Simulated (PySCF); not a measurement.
## Sg⁶⁴⁺ (seaborgium, charge +64) across methods

[Kr] 4d6, high-spin 5D determinant. All numbers are calculated (PySCF 2.14, the non-relativistic Hamiltonian (point nucleus), in an uncontracted even-tempered set (17 s from 11 bohr⁻², ratio 2.5; 11 p from 14 bohr⁻², ratio 2.5; 8 d from 14 bohr⁻², ratio 2.5; 4 f from 61 bohr⁻², ratio 2.7; 3 g from 92 bohr⁻², ratio 2.7)).

```csv
method,E (hartree),mean ε 4p β (eV),mean ε 4d α (eV),mean ε 4d β (eV),Σ⟨r²⟩ (bohr²),⟨S²⟩
UHF,-32559.91340,-4717.1,-4470.9,-4448.3,1.540,6.000
LDA,-32548.47,-4671.9,-4424.0,-4407.4,1.539,6.000
MN15,-32567.96,-4683.6,-4430.5,-4422.0,1.536,6.000
PBE0,-32561.50,-4684.0,-4436.8,-4419.0,1.539,6.000
r2SCAN,-32561.83,-4676.2,-4428.3,-4409.1,1.540,6.000
PBE,-32561.17,-4672.2,-4424.7,-4408.4,1.539,6.000
PBEsol,-32555.11,-4671.8,-4424.3,-4407.7,1.539,6.000
```

A non-relativistic calculation at this Z misses sizeable relativistic shifts. Spin-orbit coupling is strong in this species (close to jj coupling), so the high-spin LS determinant is a model state, not a physical level.
